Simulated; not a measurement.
A basis-limit estimate, worked out

An elementary step of C3H17NOSi3, singlet (C₃H₁₅NSi₃ (C[Si](C)(C)N([SiH3])[SiH3]) + H₂O → C₂H₁₃NOSi₃ (C[Si](C)(O)N([SiH3])[SiH3]) + CH₄; bonds formed: Si1–O9, C2–H8; bonds broken: Si1–C2, H8–O9). “Start” is the structure reached by relaxing down from the saddle towards the reactants; PBE0-D4/def2-TZVP structures. The saddle:

```xyz
25
angstrom
Si -0.4791 -0.2338 -0.0823
C -0.5083 -1.5774 1.6808
C 0.0813 -1.7602 -1.0652
C -2.0727 0.1546 -0.9998
N 0.8929 0.8231 -0.2140
Si 2.4614 0.2534 -0.6872
Si 0.7217 2.5061 0.2213
H -0.9094 -0.3038 1.7133
O -1.0939 0.8990 1.4202
H -1.1122 -2.3726 1.2473
H 0.5492 -1.8369 1.6383
H -0.7700 -1.5236 2.7479
H -0.7390 -2.4811 -1.1257
H 0.3063 -1.4455 -2.0902
H 0.9548 -2.2855 -0.6748
H -2.9123 -0.3836 -0.5458
H -2.0090 -0.1691 -2.0408
H -2.3095 1.2207 -0.9791
H 2.5523 -0.0824 -2.1340
H 2.8456 -0.9586 0.0876
H 3.4523 1.3195 -0.3882
H 0.9912 2.7934 1.6517
H -0.6068 3.0429 -0.1693
H 1.7334 3.2511 -0.5811
H -2.0202 1.1501 1.3692
```

Basis: def2-TZVPP and def2-QZVPP; cores frozen in the correlated methods.

Energies in eV:

| quantity | saddle | start |
| --- | --- | --- |
| Hartree–Fock, triple zeta (X = 3) | -30470.03560 | -30473.03112 |
| Hartree–Fock, quadruple zeta (X = 4) | -30471.12252 | -30474.12362 |
| MP2 correlation, X = 3 | -38.93543 | -37.99191 |
| MP2 correlation, X = 4 | -41.58532 | -40.64044 |
| CCSD(T) correlation, X = 3 | -43.00125 | -42.15524 |

(1) Work out the barrier at the basis limit: extrapolate Hartree–Fock as E(X) = E∞ + A exp(−7.88 √X) and the MP2 correlation as E(X) = E∞ + B X^−2.97 (the exponents that Neese and Valeev fitted for def2-TZVPP and QZVPP), then add CCSD(T) − MP2 in triple zeta.

T1 diagnostic: at most 0.012.

## Answers

(1) Each step is linear, so take the differences first (saddle − start): Hartree–Fock 2.99552 (X = 3) and 3.00110 (X = 4); MP2 correlation -0.94352 and -0.94488; CCSD(T) correlation -0.84601.
Two points give E∞ = E(4) + w [E(4) − E(3)], with w = 1/(exp(7.88 (2 − √3)) − 1) = 0.1377 for Hartree–Fock and w = 1/((4/3)^2.97 − 1) = 0.7407 for the correlation.
Hartree–Fock: 3.00110 + 0.1377 × 0.00558 = 3.0019 eV.
MP2 correlation: -0.94488 + 0.7407 × (-0.00136) = -0.9459 eV.
CCSD(T) − MP2: -0.84601 − (-0.94352) = 0.0975 eV.
Sum: 3.0019 + (-0.9459) + 0.0975 = 2.1535 eV, or 49.66 kcal/mol. Plain CCSD(T) in triple zeta gives 2.1495 eV, so the larger basis shifts the result by 0.0040 eV.

For scale, one of the runs: CCSD(T)/def2-TZVPP, 519 basis functions, launched by `dft run in.yaml --threads 4 --pin off --events-out ev --progress --plain --max-ram 66560MiB --backend cuda --devices 0, --max-vram 37GiB`. Hardware: 4 CPU threads of an AMD EPYC 7R13 and a share of one NVIDIA H100, shared host. Wall time 57 s; peak host memory 2.7 GiB.
